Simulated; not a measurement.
```yaml
crystal:
  periodic: [false, false, false]
  atoms:
    - {symbol: O, position_ang: [1.220448, 0.085274, 0.044363]}
    - {symbol: Mo, position_ang: [-0.019639, 0.059997, -0.116121]}
    - {symbol: O, position_ang: [-1.140075, -0.213023, 0.339039]}
    - {symbol: O, position_ang: [0.029932, -0.928489, -0.860168]}
    - {symbol: S, position_ang: [-0.283683, 1.184545, -0.919679]}
    - {symbol: Cl, position_ang: [0.094067, 0.515330, 1.420988]}
    - {symbol: H, position_ang: [1.474898, 0.254654, 0.618596]}
    - {symbol: H, position_ang: [-1.282042, -0.131376, 0.963025]}
    - {symbol: H, position_ang: [-0.033733, -0.780622, -1.286971]}
basis:
  gaussian: {orbitals: def2-SVP}
hamiltonian: {xc: {name: PBE0}, dispersion: d3bjatm, pseudopotentials: {relativity: none}}
```

```sh
$ dft run in.yaml --threads 4 --pin off --events-out ev --progress --plain --max-ram 11315MiB
```

It prints (some lines left out):

```
Functional definition: PBE0
1174 factors; integrals over basis functions are off by at most 9.8e-4 eV
mean field evaluation 1: about -31207.7759 eV, gradient 1.3e2 eV
mean field evaluation 2: about -31081.5485 eV, gradient 2.7e2 eV
mean field evaluation 4: about -31233.1394 eV, gradient 1.7e1 eV
mean field evaluation 8: about -31233.5587 eV, gradient 4.0e-1 eV
mean field evaluation 16: about -31234.2116 eV, gradient 2.8e-3 eV
mean field -31234.21164582 eV, -1147.8361066748 hartree, gradient 6.1e-5 eV, S^2 0.000000; 0 other end points of the search recorded, 0 dependent functions left out
reference -31234.21168833 eV, -1147.8361082370 hartree; 37, 37 occupied and 87, 87 virtual orbitals, 1174 factors
Total energy: -31234.52547471 eV, -1147.8476396739 hartree
```

(1) What is wrong with this run?

## Answers

(1) The geometry is squeezed to about two thirds of its size. The calculation finished and met its thresholds. The result belongs to that input, not to the molecule as meant.
